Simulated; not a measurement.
All numbers were calculated with an electronic-structure code.

A structure relaxed at PBE0-D4/def2-TZVP, charge 0, multiplicity 1:

```xyz
14

C    -0.0975    1.2313   -1.6087
Si   -0.5023    0.1260   -0.1726
C    -0.2463   -1.6752   -0.5665
O     0.5066    0.5898    1.0652
P     0.4707    0.0474    2.6128
H    -0.2405    2.2812   -1.3441
H    -0.7420    1.0051   -2.4624
H     0.9411    1.0974   -1.9214
H    -1.9121    0.3369    0.2656
H     0.7807   -1.8658   -0.8889
H    -0.4513   -2.2983    0.3078
H    -0.9185   -1.9934   -1.3682
H     1.8657   -0.1837    2.7945
H     0.5455    1.3013    3.2870
```

Give its formula and SMILES.

C2H9OPSi, `C[SiH](C)OP`.

Point group (tolerance 0.08 Å, 0.16 Å for H)?

C1.

Summarise the bond lengths by kind.

2 × C–Si 1.857 to 1.861 Å; 6 × C–H 1.092 to 1.094 Å; 1 × O–Si 1.663 Å; 1 × H–Si 1.491 Å; 1 × O–P 1.640 Å; 2 × H–P 1.426 Å.

Wall time of a run on this molecule (14 atoms): PBE0-D4/def2-TZVP relaxation, 64 s. It ran on 4 threads of AMD EPYC 9R14. The host was shared, so the time is rough. The program was a development build.
